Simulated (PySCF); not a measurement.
## Pb(CN)2 at several levels of theory

Computed with PySCF 2.14.0 (density fitting, no spin-orbit coupling) at the geometry relaxed with PBE0:

```xyz
5
Pb(CN)2 (singlet)
Pb    0.0000    0.0000   -0.8201
C     1.6364    0.0000    0.7693
N     2.5625    0.0000    1.4743
C    -1.6364    0.0000    0.7693
N    -2.5625    0.0000    1.4743
```

```tsv
level	basis	state	HOMO (eV)	gap (eV)	charge on Pb1 (e)	dipole about the centre of mass (D)	largest force component (eV/Å)
PBE0	Pb def2-SVP with ECP60, C def2-SVP, N def2-SVP	singlet	-8.89	4.73	0.83	6.59	0.01
B3LYP	the same	singlet	-8.65	4.26	0.77	6.50	0.24
PBE0	Pb def2-TZVP with ECP60, C def2-TZVP, N def2-TZVP	singlet	-9.03	4.76	0.81	6.89	0.72
```

Charges are Mulliken's, which hang on the basis. The relaxation used the grid (50, 194), these runs (75, 302) or, all-electron (x2c bases, spin-free X2C Hamiltonian), (99, 590).

Task: What does BP86 with Pb def2-SVP with ECP60, C def2-SVP, N def2-SVP give here?

Result: state singlet, HOMO (eV) -7.66, gap (eV) 2.73, charge on Pb1 (e) 0.72, dipole about the centre of mass (D) 6.19, largest force component (eV/Å) 1.38. Time: 2.6 s on 2 threads of Arm Neoverse V1, with other jobs on the host, from an already converged density.

In the first row's basis the gap widens with exact exchange: 2.7 eV for BP86 (none); 4.3 to 4.7 eV for B3LYP, PBE0 (a fixed share).
